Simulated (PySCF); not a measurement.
NMR data simulated for an unnamed compound:

¹H NMR (400 MHz, computed): δ 7.73 (s, 1H), 4.46 (s, 3H), 2.63 (s, 3H).

¹³C{¹H} NMR (computed): δ 173.2 (C), 162.8 (C), 150.0 (C), 138.7 (CH), 115.9 (C), 17.0 (CH3).

Single conformer, gas phase, non-relativistic, averaged over atoms made equivalent by symmetry, fast rotation or ring inversion. Geometry from GFN2-xTB; GIAO PBE0/pcSseg-1 shieldings; PySCF 2.14.0 with density-fitted response routines.

References, each an isolated molecule treated in the same way: TMS for ¹H (σ = 31.72 ppm) and ¹³C (σ = 186.93 ppm).

Problem. Which of these does the molecule contain: a three-membered ring, an amide, a heteroaromatic ring, a Si–H bond, a CH3CH2 unit?

Solution. 
- A three-membered ring: no.
- An amide: no.
- A heteroaromatic ring: yes.
- A Si–H bond: yes (δH 4.46 (s)).
- A CH3CH2 unit: no.

The data belong to SMILES Cc1oc(C(=O)Cl)cc1[SiH3], C6H7ClO2Si; they needn't prove each group on their own.

Carbon signals by region: 2 in the far downfield region (above 160 ppm), 3 in the sp2 and nitrile region (100–160 ppm), 1 below 50 ppm. Above 160 ppm: 173.2, substituted aromatic carbon next to the ring oxygen, 162.8, carbonyl carbon.

Carbons that carry Cl, above all several Cl atoms, come out too deshielded, partly because spin–orbit coupling is missing. Shifts are as computed. Against solution values, carbons near 30 ppm lie about +3 ppm off and those near 130 ppm about +5 ppm; carbons on Cl a further +6 ppm. Of 1211 compounds with measured shifts, 218 miss one by over three times the rms of a fit or turn the order of signals round; such compounds aren't used in these exercises. Multiplicities follow the n + 1 count of equivalent neighbours, as no J values were calculated; m marks all less simple cases, F and P coupling included.

The PBE0/pcSseg-1 NMR shielding run behind this (17 atoms in its input) took 58 s (wall time) on one thread of Arm Neoverse V1, with a peak memory of 0.93 GiB. The host was shared with other jobs.
